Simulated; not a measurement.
Coupled-cluster diagnostics for Al(CNMe)H3 (C₂H₆AlN).

Geometry of the singlet (PBE-D4/def2-SVP):

```xyz
10

Al    1.088   -1.918   -1.039
C     0.158   -0.275   -0.156
C    -0.996    1.756    0.952
N    -0.366    0.648    0.346
H    -1.466    2.394    0.177
H    -0.250    2.356    1.510
H    -1.778    1.407    1.656
H     1.647   -2.642    0.294
H     2.158   -1.145   -1.972
H    -0.193   -2.582   -1.767
```

Correlated methods freeze 8 core orbitals. Another isomer (singlet) lies 0.91 eV lower at PBE0-D4/def2-TZVP; other spin states weren't run for this one.

Problem. Estimate the CCSD(T) correlation energy, the shares of MP2 and (T), T1 and the reference's ⟨S²⟩ for: charge 0, singlet, own geometry in def2-TZVPP; and the rough time on 2 threads of Arm Neoverse V1 on a shared host.

Solution. 
```
                          state       basis  correlation (eV)  MP2 share (%)  (T) share (%)     T1  ⟨S²⟩ (pure)  wall time
charge 0, singlet, own geometry  def2-TZVPP           -18.424           90.1            4.1  0.014  0.00 (0.00)       87 s
```
Customary marks for T1 are 0.02 (closed shells), 0.045 (open shells) and about 0.05 (3d metals). T1 stays under 0.02 throughout.
